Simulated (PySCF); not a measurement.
Input of a run (PBE0-D3(BJ)/def2-SVP geometry optimisation, gas phase, def2 core potentials past Kr (PySCF 2.14.0)), started from GFN2-xTB:
```
{"job": {"xc": "PBE0", "basis": "def2-SVP", "d3": "d3bj", "grid": 1, "maxiter": 30, "shake": 0.03, "kind": "geom"}, "charge": 0, "multiplicity": 1}
Rh     0.117940     0.481050    -1.027900
C     -0.079770    -0.737160     0.857150
C     -0.229600    -2.126340     1.004660
C     -0.161570    -3.293850     1.219680
C     -1.149510     0.192400     0.757660
C     -0.618680     1.549330     0.921810
C      0.821260     1.427210     0.946060
C      1.184240     0.061940     0.819560
H     -0.346190    -4.318330     1.443020
H     -2.192040    -0.053250     0.943960
H     -1.216420     2.417510     1.131070
H      1.509660     2.234240     1.161890
H      2.044520    -0.325660     0.963720
C      1.322580     0.577560    -2.316140
O      2.148740     0.531330    -3.166960
C     -1.214460     0.677440    -2.357550
O     -1.969240     0.704000    -3.241410
```

Output (energies in Eh, forces in Eh/bohr):
```
step   0  E = -605.98781487  max force = 0.156876
step   1  E = -606.02460132  max force = 0.017454
step   2  E = -606.02841341  max force = 0.009766
step   3  E = -606.03051564  max force = 0.008239
step   4  E = -606.03087120  max force = 0.003872
step   5  E = -606.03100680  max force = 0.000823
step   6  E = -606.03103319  max force = 0.001169
step   7  E = -606.03104396  max force = 0.001000
step   8  E = -606.03104907  max force = 0.000783
step   9  E = -606.03104757  max force = 0.000556
step  10  E = -606.03104691  max force = 0.000468
step  11  E = -606.03104702  max force = 0.000257
optimisation converged
```

**Question.** Summarise the run.

**Answer.** The energy falls by 27.1 kcal/mol over 12 energy and gradient evaluations, the largest force component goes from 0.1569 to 2.6e-04 Eh/bohr, and the atoms move by 0.130 Å rms after alignment. The bond that changes most is C8–H13 (ends: carbon bonded to 2 C, Rh and H; hydrogen on carbon), which lengthens by 0.134 Å. Bonds longer at the end by more than 0.005 Å: 12 of 21; shorter: 8. Among the angles that change most is Rh1–C5–H10, from 135.9° to 123.2°. Among the dihedrals that turn most is H10–C5–C6–Rh1, from -136° to -119°. The energy rose by more than 1e-6 Eh at step 9. The first step brought 85 % of the lowering.

**Question.** What are the final bond lengths?

**Answer.** Rh1–C2 2.310 Å, Rh1–C5 2.237 Å, Rh1–C6 2.295 Å, Rh1–C7 2.292 Å, Rh1–C8 2.245 Å, Rh1–C14 1.850 Å, Rh1–C16 1.849 Å, C2–C3 1.418 Å, C2–C5 1.434 Å, C2–C8 1.430 Å, C3–C4 1.214 Å, C4–H9 1.074 Å, C5–C6 1.437 Å, C5–H10 1.089 Å, C6–C7 1.407 Å, C6–H11 1.088 Å, C7–C8 1.438 Å, C7–H12 1.088 Å, C8–H13 1.089 Å, C14–O15 1.145 Å, C16–O17 1.145 Å. Numbering counts from 1 in the input's order; the species is Rh(C5H4CCH)(CO)2, `C#C[c-]12->[Rh+]345(<-[C-]#[O+])(<-[C-]#[O+])<-[cH]([cH]->3[cH]->41)[cH]->52`.

The run used 210 basis functions and 100 SCF cycles in all. The run took 6.0 min on an Intel Xeon Platinum 8488C with one thread (shared host), and the process peaked at 1.1 GiB of memory.

Whether it is a minimum is left open (no frequencies).
